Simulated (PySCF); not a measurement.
## $^{17}$O chemical shifts

Computed data (PySCF 2.14): coordinates at the GFN2-xTB level, shieldings: GIAO PBE0/pcSseg-1. Non-relativistic, rapidly exchanging positions averaged, a single conformation, no solvent model.

Shieldings were converted by a linear fit to measured shifts: $^{17}$O (scatter 10.7 ppm rms, 12.2 ppm with the 3 outliers that the fit left out vs liquid water, solution or neat liquid). A few per cent of atoms miss by over 2 rms, more outside the fitted compound classes.

(1) Give the $^{17}$O shifts of `CO/C=C(\C)C#N`, `O=[P@@H]1C[C@H]1C(F)(F)F`, `O=CC(=O)[SiH2][SiH2]P`, `C#CC(=O)N(C)C`.

(2) Order these by $^{17}$O shift, lowest first.
A. C=C1[SiH2]C([SiH3])=C(C=O)C1=C
B. O=CN[C@H]1C=CC1
C. COc1csc(C(F)(F)F)p1
D. [SiH3]O[SiH2]C[SiH]1NCCN1

Results:

(1) 
| compound | environment | δ (ppm) |
| --- | --- | --- |
| CO/C=C(\C)C#N | ether oxygen | 67.6 |
| O=[P@@H]1C[C@H]1C(F)(F)F | P=O oxygen | -7.0 |
| [O:1]=[CH:2][C:3](=[O:4])[SiH2:5][SiH2:6][PH2:7] | O4: carbonyl oxygen | 783.8 |
| [O:1]=[CH:2][C:3](=[O:4])[SiH2:5][SiH2:6][PH2:7] | O1: aldehyde oxygen | 573.3 |
| C#CC(=O)N(C)C | amide-type carbonyl oxygen | 349.2 |

(2) D (-26.3 ppm, oxygen bonded to 2 Si), C (72.3 ppm, ether oxygen), B (341.3 ppm, amide-type carbonyl oxygen), A (563.5 ppm, aldehyde oxygen).

In solution the two oxygens of a carboxylic acid give one averaged line by proton exchange, and hydrogen bonding shields acid and N–H amide carbonyl oxygens by tens of ppm; neither is in these numbers.

Time and hardware: 8 timed runs behind this (PBE0/pcSseg-1 NMR shielding; inputs of 12 to 23 atoms) needed 13 s to 1.7 min of wall time each (median 42 s), on one thread of various Arm Neoverse and Intel Xeon processors (where recorded). Some hosts were shared with other jobs, which can slow a run.
